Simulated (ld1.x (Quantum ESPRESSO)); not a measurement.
## thulium (Tm): excitation energies, all-electron against TM

thulium (Tm), norm-conserving Troullier–Martins (Kleinman–Bylander form), made with ld1.x (Quantum ESPRESSO) 7.5 (LDA (PZ), fully relativistic). Core [Xe] 4f12, reference 5d1 6s2 6p0. Waves: 6s (bound): rc 2.40 bohr; 6p (bound, empty): rc 2.90 bohr; 5d (bound): rc 2.70 bohr. Local part: the d channel. Core correction: Bessel-smoothed model core inside 2.10 bohr.

Open shells are filled in proportion to 2j + 1 (rel_dist='average').

Energies are relative to the spin-unpolarised reference configuration 5d1 6s2 6p0; without spin polarisation the order of configurations can differ from experiment. The d channel is local and has no spin–orbit splitting in the pseudo-atom.

```
valence configuration  charge  ΔE all-electron (eV)  error AE − PS (meV)
          5d1 6s1 6p0      +1                 7.364                 -7.3
          5d1 6s0 6p0      +2                20.586                  -55
        5d1 6s1.5 6p0    +0.5                 2.984                 -1.3
          5d1 6s1 6p1       0                 3.327                 -5.9
          5d1 6s0 6p2       0                 6.870                 -9.1
          5d1 6s0 6p1      +1                11.501                  +34
          5d2 6s1 6p0       0                 2.633                  -32
```

These tests converged, but a pseudo level misses the all-electron one widely, so the file describes the atom poorly there or has found another state: 5d1 6s0 6p0: empty 6p by 2.4 eV (a node warning on the way).

Note: ghost states, extra bound levels that the all-electron valence spectrum of the same l lacks: s at -23.1 eV, p3/2 at -2.84 eV. A true bound ghost makes a file unfit for plane-wave use.

Cost: the run behind this took 2.3 s (wall time) on one thread (processor not recorded).
